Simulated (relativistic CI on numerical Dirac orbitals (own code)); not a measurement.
**Line list: Electric-dipole lines, Fr49+**

Computed by Dirac-Coulomb-Breit CI, KLI orbitals optimised for each configuration, QED by a radiative potential, unscaled Slater integrals (own radial code, finite nucleus).

Configurations in the expansion (outside the closed core [Ar] 3d10): 4s2 4p6 4d2, 4s2 4p6 4d 4f, 4s2 4p5 4d3, 4s2 4p5 4d2 4f, 4s 4p6 4d3, 4s 4p6 4d2 4f, 4s2 4p6 4d 5s, 4s2 4p6 4f 5s, 4s2 4p6 4d 5p, 4s2 4p6 4f2, 4s2 4p5 4f3, 4s 4p6 4f3, 4s2 4p6 4f 5p, 4s2 4p5 4f2 5p, 4s 4p6 4f2 5p. Double excitations out of closed p, d and f shells are left out; levels of such configurations are missing from the list, as are those of other unlisted configurations, and high levels can miss mixing partners.

```
λ vac (Å)                   Lower                      Upper   A (s⁻¹)  log gf  S velocity/length
   26.622    4s2 4p6 4d2 3F_2 [1]    4s2 4p5 4d3 3D°_1 [103]  7.13e+12    0.36               0.83
   26.711    4s2 4p6 4d2 3F_3 [3]    4s2 4p5 4d3 1G°_4 [126]  1.86e+12    0.25               0.83
   26.781    4s2 4p6 4d2 3F_3 [3]    4s2 4p5 4d3 3D°_2 [125]  2.66e+12    0.16               0.81
   26.928    4s2 4p6 4d2 3P_2 [4]    4s2 4p5 4d3 3S°_1 [128]  6.73e+12    0.34               0.80
   26.985    4s2 4p6 4d2 3P_2 [4]    4s2 4p5 4d3 1F°_3 [127]  1.81e+12    0.14               0.77
   27.104    4s2 4p6 4d2 1G_4 [6]    4s2 4p5 4d3 1F°_3 [127]  5.04e+12    0.59               0.87
   27.119    4s2 4p6 4d2 3F_3 [3]    4s2 4p5 4d3 3D°_3 [121]  2.28e+12    0.25               0.84
   27.125    4s2 4p6 4d2 1G_4 [6]    4s2 4p5 4d3 1G°_4 [126]  7.47e+12    0.87               0.79
   27.189    4s2 4p6 4d2 3P_1 [5]    4s2 4p5 4d3 3D°_2 [125]  4.23e+12    0.37               0.81
   27.299    4s2 4p6 4d2 3P_0 [2]    4s2 4p5 4d3 3D°_1 [103]  3.28e+12    0.04               0.76
   27.353    4s2 4p6 4d2 3F_3 [3]    4s2 4p5 4d3 3D°_2 [117]  3.98e+12    0.35               0.87
   27.354    4s2 4p6 4d2 3F_4 [7]    4s2 4p5 4d3 3D°_3 [190]  4.43e+12    0.54               0.84
   27.416    4s2 4p6 4d2 3F_4 [7]    4s2 4p5 4d3 3G°_5 [187]  5.83e+12    0.86               0.83
   27.423    4s2 4p6 4d2 3P_2 [4]    4s2 4p5 4d3 3D°_3 [121]  1.96e+12    0.19               0.85
   27.467    4s2 4p6 4d2 3F_4 [7]    4s2 4p5 4d3 3F°_4 [185]  6.12e+12    0.79               0.81
   27.504    4s2 4p6 4d2 1D_2 [8]    4s2 4p5 4d3 3D°_1 [196]  6.39e+12    0.34               0.81
   27.598    4s2 4p6 4d2 1D_2 [8]    4s2 4p5 4d3 3D°_3 [190]  1.86e+12    0.17               0.76
   28.031    4s2 4p6 4d2 3F_2 [1]    4s2 4p5 4d3 3F°_2 [102]  5.02e+12    0.47               0.84
   28.572    4s2 4p6 4d2 3F_3 [3]    4s2 4p5 4d3 3H°_4 [108]  1.56e+12    0.23               0.83
   28.835    4s2 4p6 4d2 3F_3 [3]    4s2 4p5 4d3 5G°_3 [105]  1.34e+12    0.07               0.81
   28.952    4s2 4p6 4d2 1G_4 [6]    4s2 4p5 4d3 3I°_5 [109]  1.80e+12    0.40               0.83
   37.796    4s2 4p6 4d2 3F_2 [1]   4s2 4p6 4d 4f 1F°_3 [72]  1.17e+12    0.24               0.86
   38.252    4s2 4p6 4d2 3F_2 [1]   4s2 4p6 4d 4f 3G°_3 [69]  2.63e+12    0.61               0.87
   38.966    4s2 4p6 4d2 3F_3 [3]   4s2 4p6 4d 4f 3F°_3 [89]  1.36e+12    0.34               0.83
   39.037    4s2 4p6 4d2 3F_3 [3]   4s2 4p6 4d 4f 3G°_4 [88]  1.95e+12    0.60               0.88
   39.132    4s2 4p6 4d2 3P_0 [2]     4s2 4p5 4d3 3D°_1 [73]  2.39e+12    0.22               0.84
   39.346    4s2 4p6 4d2 3P_2 [4]   4s2 4p6 4d 4f 3D°_2 [91]  1.87e+12    0.34               0.85
   39.596    4s2 4p6 4d2 3P_2 [4]   4s2 4p6 4d 4f 3F°_3 [89]  1.50e+12    0.39               0.85
   39.679    4s2 4p6 4d2 1G_4 [6]   4s2 4p6 4d 4f 1H°_5 [90]  2.33e+12    0.78               0.92
   39.926    4s2 4p6 4d2 1G_4 [6]   4s2 4p6 4d 4f 3G°_4 [88]  1.18e+12    0.40               0.79
   40.561    4s2 4p6 4d2 3F_2 [1]   4s2 4p6 4d 4f 3F°_2 [52]  1.67e+12    0.31               0.85
   40.566  4s2 4p5 4d3 3F°_3 [13]  4s2 4p5 4d2 4f 3G_4 [154]  1.06e+12    0.37               0.95
   42.599    4s2 4p6 4d2 3F_4 [7]     4s2 4p5 4d3 3D°_3 [99]  6.86e+11    0.12               0.77
   42.929    4s2 4p6 4d2 1D_2 [8]    4s2 4p5 4d3 3D°_1 [100]  1.79e+12    0.17               0.75
   42.982    4s2 4p6 4d2 1G_4 [6]     4s2 4p5 4d3 3D°_3 [77]  1.36e+12    0.42               0.81
   43.047    4s2 4p6 4d2 3F_4 [7]     4s2 4p5 4d3 3F°_4 [97]  2.06e+12    0.71               0.76
   43.195    4s2 4p6 4d2 1D_2 [8]     4s2 4p5 4d3 3D°_3 [99]  1.36e+12    0.43               0.78
   43.301    4s2 4p6 4d2 3F_4 [7]     4s2 4p5 4d3 3D°_3 [96]  1.11e+12    0.34               0.83
   43.483    4s2 4p6 4d2 3F_3 [3]   4s2 4p6 4d 4f 1F°_3 [72]  4.67e+11   -0.03               0.82
   43.543    4s2 4p6 4d2 1D_2 [8]   4s2 4p6 4d 4f 3P°_2 [98]  1.54e+12    0.34               0.86
   43.610    4s2 4p6 4d2 3F_4 [7]   4s2 4p6 4d 4f 1H°_5 [95]  1.32e+12    0.62               0.95
   43.628    4s2 4p6 4d2 3F_3 [3]     4s2 4p5 4d3 3D°_2 [71]  9.50e+11    0.13               0.76
   44.410    4s2 4p6 4d2 1G_4 [6]     4s2 4p5 4d3 3F°_4 [74]  9.88e+11    0.42               0.69
   45.477    4s2 4p6 4d2 3F_3 [3]   4s2 4p6 4d 4f 1G°_4 [61]  3.63e+11    0.01               0.72
   45.668    4s2 4p6 4d2 1G_4 [6]   4s2 4p6 4d 4f 3H°_5 [65]  3.58e+11    0.09               0.68
```

Terms are leading LS components. Brackets give the number of a level in order of energy, since labels repeat. The list gives strong lines, with weight on those to low levels, among the lowest 200 of 1718 levels, so that lines to higher ones, which can be the strongest, are missing. Levels whose partners in the same complex of configurations lie outside the list can be far off, and so can their lines. Rates are taken at the computed energies, electric ones in the length gauge. A velocity-to-length ratio far from 1 marks an uncertain rate.

At this charge energies of transitions that change n are usually good to better than 1 %, and those within a shell (Δn = 0) to a few per cent.

LS names give the leading component of a level, which can be under half, so a name can repeat, a term be missing and a line seem to break the LS rules.

The calculation behind this needed 1.1 s (wall time) on one thread of Arm Neoverse V2. The host was shared with other jobs.
